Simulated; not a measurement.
Consider the ligand exchange at the Si–N bond: `CO[SiH](N)O[SiH3]` + HCl → `CO[SiH](Cl)O[SiH3]` + NH₃.

Computed with an electronic-structure code on PBE0-D4/def2-TZVP structures; ΔE is electronic, products minus reactants. CBS: MP2 limit from def2 TZ/QZ plus the TZ coupled-cluster correction, frozen cores. This one scheme is used for every species. Each species was taken in one conformer, which may not be the lowest.

| species | HF/def2-TZVPP energy (Eh) |
| --- | --- |
| `CO[SiH](N)O[SiH3]` | -825.46340 |
| HCl | -460.09908 |
| `CO[SiH](Cl)O[SiH3]` | -1229.35802 |
| NH₃ | -56.22104 |

**Question.** Work out ΔE.

**Answer.** ΔE = (-1229.35802) + (-56.22104) − (-825.46340) − (-460.09908) = -0.01658 Eh = -43.5 kJ/mol. CCSD(T)/CBS gives -43.1 kJ/mol.

Largest T1 diagnostic among the species: 0.011.

Wall-clock times of runs on species here: PBE0-D4/def2-TZVP relaxation (4 runs), 0.65 to 98 s each. They ran on 2 threads of AMD EPYC 7R13 (where recorded), plus one NVIDIA H100 GPU for 2 of the runs. Some shared hosts and GPUs; development build.
